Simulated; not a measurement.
Reaction (cleavage of the Si–Si bond): `NC#C[SiH2][SiH3]` + `C=C[SiH2]N` → `C=C[SiH2]N[SiH3]` + `NC#C[SiH3]`

Gas-phase electronic energies from the program, PBE0-D4/def2-TZVP geometries. CCSD(T)/CBS adds triple-zeta CCSD(T) − MP2 to the extrapolated MP2 energy (def2 sets, frozen cores). DFT in def2-TZVPP. One conformer a species, not always the lowest.

CCSD(T)/CBS gives -55.3 kJ/mol.

Another level gave -51.6 kJ/mol. Which?
A. ωB97X-V/def2-TZVPP
B. PBE-D4/def2-TZVPP
C. r2SCAN/def2-TZVPP
D. CAM-B3LYP-D4/def2-TZVPP

A. ωB97X-V -51.6, r2SCAN -45.7, PBE-D4 -33.3, CAM-B3LYP-D4 -57.0 kJ/mol.

Largest T1 diagnostic among the species: 0.013.

From r2SCAN to r2SCAN0 (25 % exact exchange), in def2-TZVPP and without D4, ΔE moves by −3.2 kJ/mol. In def2-TZVPP, CCSD(T) changes the Hartree–Fock value by +15.2 kJ/mol (the triples alone add +2.0 kJ/mol) and MP2 changes it by +8.4 kJ/mol. Leaving LDA and LC-ωPBE aside and taking each functional with its dispersion term where it has one, the values, not all of them listed here, spread over 26.8 kJ/mol, from BHLYP-D4 to PBE-D4.

CCSD(T)/CBS has its own doubt, a few kJ/mol and more with outer-core shells, so smaller differences from it don't rank the levels.

Wall-clock times of runs on species here (9 to 14 atoms): PBE-D4/def2-TZVPP single point (4 runs), 2.7 to 6 s each; CCSD(T)/def2-TZVPP single point (4 runs), 71 s to 11 min each. They ran on 2 to 4 threads of Arm Neoverse V1 or Arm Neoverse V2 (where recorded). Some hosts were shared with other jobs. The program was a development build.
